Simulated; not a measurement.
`BN([SiH2][SiH3])[SiH2]Cl` + `NC([SiH3])S` → `NC([SiH3])S[SiH3]` + `BN([SiH3])[SiH2]Cl`  (cleavage of the Si–Si bond)

Gas-phase electronic energies from the program, PBE0-D4/def2-TZVP geometries. CBS: MP2 limit from def2 TZ/QZ plus the TZ coupled-cluster correction, frozen cores. DFT in def2-TZVPP. One conformer a species, not always the lowest.

```tsv
species	r2SCAN energy (Eh)
`BN([SiH2][SiH3])[SiH2]Cl`	-1413.71930
`NC([SiH3])S`	-784.68591
`NC([SiH3])S[SiH3]`	-1075.38526
`BN([SiH3])[SiH2]Cl`	-1123.04298
```

Q: Work out ΔE.

A: ΔE = (-1075.38526) + (-1123.04298) − (-1413.71930) − (-784.68591) = -0.02303 Eh = -60.5 kJ/mol. CCSD(T)/CBS gives -59.0 kJ/mol.

Largest T1 diagnostic among the species: 0.012.

Wall time of a run on species here: PBE0-D4/def2-TZVP vibrational analysis, 2.8 min. It ran on 4 threads of Arm Neoverse V2. Shared host; development build.
